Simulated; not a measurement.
A structure relaxed at PBE-D4/def2-SVP, charge 0, doublet:

```xyz
26

C     1.4413    0.5704    0.1568
B    -0.6700    0.6918   -1.3982
C    -0.7734    0.2522    1.3022
C     0.0711   -1.5393   -0.2736
C     0.6529    0.8112    1.4637
C    -1.5546    1.0075    0.2683
C     0.7593    1.3312   -0.9836
C     1.4896   -0.9449   -0.1357
C    -0.6661   -0.9116   -1.4691
C    -0.7261   -1.2619    1.0206
H     2.4795    0.9430    0.3111
H    -1.3732    1.3093   -2.1957
H    -1.3178    0.4131    2.2706
H     0.1550   -2.6424   -0.3960
H     0.6167    1.8965    1.6987
H     1.1571    0.3091    2.3166
H    -1.5536    2.1082    0.3619
H    -2.5412    0.5932   -0.0111
H     0.7374    2.4243   -0.7910
H     1.3298    1.1970   -1.9394
H     2.0685   -1.1322   -1.0658
H     2.0348   -1.4627    0.6840
H    -0.1286   -1.1634   -2.4173
H    -1.6797   -1.3534   -1.5881
H    -0.2516   -1.7801    1.8814
H    -1.7570   -1.6663    0.9289
```

**Question.** Give its formula.

**Answer.** C₉H₁₆B, a doped cluster cut from the lattice of diamond (B on a surface site).

**Question.** Summarise the bond lengths by kind (pairs closer than 1.2 times the sum of covalent radii, bridged metal pairs left out).

**Answer.** 9 × C–C 1.50 to 1.55 Å; 3 × B–C 1.61 to 1.91 Å; 15 × C–H 1.10 to 1.12 Å; 1 × B–H 1.23 Å.

The relaxation made no stability test and no search for a lower SCF solution.

The PBE-D4/def2-SVP relaxation behind this (26 atoms in its input) took 49 s of wall time on one NVIDIA H100 GPU, with 2 threads of AMD EPYC 7R13. Command: `dft run in.yaml --threads 2 --pin off --events-out ev --progress --plain --max-ram 32768MiB --backend cuda --devices 0, --max-vram 18GiB`. The host and GPU were shared with other jobs. The program was a development build.
